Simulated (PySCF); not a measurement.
Ground-state electric properties of a mixed set of molecules.

All values: PBE0/def2-SVPD (PySCF) at GFN2-xTB geometries, gas phase, one conformer each. Core orbitals are frozen in the response; Δα² is half the sum of the squared differences of the principal polarisabilities. Dipoles and anisotropies that the point group forbids are given as zero.

Question: Rank by HOMO–LUMO gap, lowest first.
A. `CCC#CC(=S)C#N`
B. `P[SiH2][C@H]1C=C(Cl)C1`
C. `CCCCCC`
D. `[SiH3]O[SiH2]C1CC1`
E. `CCc1sncc1F`
F. `N[SiH](N)P`

Answer: A (3.41 eV), E (6.34 eV), B (6.87 eV), F (7.02 eV), D (8.05 eV), C (9.46 eV).

Question: Rank by polarisability anisotropy Δα, highest first.
A. `[PH2:1][SiH2:2][C@H:3]1[CH:4]=[C:5]([Cl:6])[CH2:7]1` with H–P1–Si2–C3 -79° and -172°, P1–Si2–C3–C4 73°
B. `[NH2:1][SiH:2]([NH2:3])[PH2:4]` with H–N1–Si2–N3 40° and 177°, N1–Si2–N3–H -167° and 56°, N1–Si2–P4–H -54° and 39°
C. `[SiH3:1][O:2][SiH2:3][CH:4]1[CH2:5][CH2:6]1` with O2–Si3–C4–C5 35°
D. `[CH3:1][CH2:2][c:3]1[s:4][n:5][cH:6][c:7]1[F:8]` with C1–C2–C3–S4 56°
E. `[CH3:1][CH2:2][CH2:3][CH2:4][CH2:5][CH3:6]` with C1–C2–C3–C4 180°, C2–C3–C4–C5 180°, C3–C4–C5–C6 180° (n-hexane)
F. `CCC#CC(=S)C#N`

Answer: F (11.57 Å³), A (8.56 Å³), D (5.42 Å³), E (3.52 Å³), B (2.82 Å³), C (1.67 Å³).

All values together:

| SMILES | formula | μ (D) | HOMO (eV) | LUMO (eV) | α (Å³) | Δα (Å³) | electrons | α per electron (Å³) |
| --- | --- | --- | --- | --- | --- | --- | --- | --- |
| N[SiH](N)P | H7N2PSi | 1.19 | -6.71 | 0.31 | 10.59 | 2.82 | 50 | 0.212 |
| CCc1sncc1F | C5H6FNS | 2.16 | -7.46 | -1.12 | 12.01 | 5.42 | 68 | 0.177 |
| [SiH3]O[SiH2]C1CC1 | C3H10OSi2 | 0.87 | -8.04 | 0.00 | 12.80 | 1.67 | 64 | 0.200 |
| P[SiH2][C@H]1C=C(Cl)C1 | C4H8ClPSi | 1.03 | -7.08 | -0.21 | 17.03 | 8.56 | 78 | 0.218 |
| CCCCCC | C6H14 | 0.00 | -8.61 | 0.84 | 11.22 | 3.52 | 50 | 0.224 |
| CCC#CC(=S)C#N | C6H5NS | 5.48 | -7.28 | -3.87 | 15.75 | 11.57 | 64 | 0.246 |

Conformers: `[NH2:1][SiH:2]([NH2:3])[PH2:4]` with H–N1–Si2–N3 40° and 177°, N1–Si2–N3–H -167° and 56°, N1–Si2–P4–H -54° and 39°; `[CH3:1][CH2:2][c:3]1[s:4][n:5][cH:6][c:7]1[F:8]` with C1–C2–C3–S4 56°; `[SiH3:1][O:2][SiH2:3][CH:4]1[CH2:5][CH2:6]1` with O2–Si3–C4–C5 35°; `[PH2:1][SiH2:2][C@H:3]1[CH:4]=[C:5]([Cl:6])[CH2:7]1` with H–P1–Si2–C3 -79° and -172°, P1–Si2–C3–C4 73°; `[CH3:1][CH2:2][CH2:3][CH2:4][CH2:5][CH3:6]` with C1–C2–C3–C4 180°, C2–C3–C4–C5 180°, C3–C4–C5–C6 180°.

How closely does the mean polarisability follow the number of electrons in this set?

The correlation coefficient is 0.81; α per electron runs from 0.177 to 0.246 Å³.

Cost: 6 timed runs behind this (TDDFT PBE0/def2-SVPD; inputs of 11 to 20 atoms) took 17 to 48 s of wall time each (median 31 s), on one thread of various Arm Neoverse and Intel Xeon processors (where recorded). Some hosts were shared with other jobs, which can slow a run.
